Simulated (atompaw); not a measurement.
**lead PAW (atompaw): all-electron and pseudo phase curves**

atompaw 4.2.0.5 input, output lines left out:

```
Pb 82
LDA-PW scalarrelativistic loggrid 2001 logderivrange -4 5 226
6 6 5 4 0 0
6 1 2
0 0 0
c
c
c
c
c
v
c
c
c
c
v
c
c
v
c
2
2.85 2.15 2.50 2.70
y
0.75
n
y
4.55
n
y
1.35
n
custom rrkj vanderbiltortho besselshape
bessel
2.10
2.10
2.85
2.85
1.25
2.85
```

The phase is arctan(r·u′/u) with u = r·R(r), unwrapped; energies in Ry, scanned from -4 to 5 Ry. A pole is an energy at which the radial function vanishes at the test radius. The pseudo phase is shifted by a multiple of π to meet the all-electron one at the reference energy, and phase errors are pseudo minus all-electron; the curves can meet again beyond the range given. Levels narrower than the energy grid can be missing from the lists of poles.

For each channel, where are the poles, and over which energies does the pseudopotential scatter like the atom?

| channel | radius (bohr) | reference energy (Ry) | poles, all-electron | poles, pseudo | unbroken range about the reference energy with phases within 0.05 rad | phase error 1 Ry above the reference energy (rad) |
| --- | --- | --- | --- | --- | --- | --- |
| s | 2.86 | -0.91 | -0.09 | -0.09, 3.61 | below 2.5 | -0.000 |
| p | 2.86 | -0.27 | 1.37 | 1.34 | the whole range | -0.004 |
| d | 2.86 | -1.57 | -1.49, 3.76 | -1.49, 3.56 | below 4.8 | -0.005 |

Phases in the p channel:

| E (Ry) | all-electron | pseudo |
| --- | --- | --- |
| -4.00 | 1.379 | 1.376 |
| -3.76 | 1.371 | 1.369 |
| -3.52 | 1.362 | 1.360 |
| -3.28 | 1.353 | 1.350 |
| -3.04 | 1.342 | 1.339 |
| -2.80 | 1.329 | 1.326 |
| -2.56 | 1.313 | 1.310 |
| -2.32 | 1.294 | 1.292 |
| -2.08 | 1.271 | 1.268 |
| -1.84 | 1.242 | 1.239 |
| -1.60 | 1.202 | 1.199 |
| -1.36 | 1.147 | 1.144 |
| -1.12 | 1.064 | 1.061 |
| -0.88 | 0.927 | 0.924 |
| -0.64 | 0.666 | 0.664 |
| -0.40 | 0.137 | 0.136 |
| -0.16 | -0.584 | -0.585 |
| 0.08 | -1.037 | -1.039 |
| 0.32 | -1.260 | -1.262 |
| 0.56 | -1.383 | -1.386 |
| 0.80 | -1.460 | -1.464 |
| 1.04 | -1.515 | -1.520 |
| 1.28 | -1.557 | -1.562 |
| 1.52 | -1.591 | -1.596 |
| 1.76 | -1.622 | -1.627 |
| 2.00 | -1.649 | -1.655 |
| 2.24 | -1.677 | -1.682 |
| 2.48 | -1.704 | -1.711 |
| 2.72 | -1.735 | -1.741 |
| 2.96 | -1.770 | -1.776 |
| 3.20 | -1.812 | -1.819 |
| 3.44 | -1.867 | -1.874 |
| 3.68 | -1.942 | -1.949 |
| 3.92 | -2.057 | -2.063 |
| 4.16 | -2.249 | -2.254 |
| 4.40 | -2.609 | -2.610 |
| 4.64 | -3.212 | -3.212 |
| 4.88 | -3.787 | -3.795 |

The atompaw run behind this took 9 s on one thread (processor not recorded).
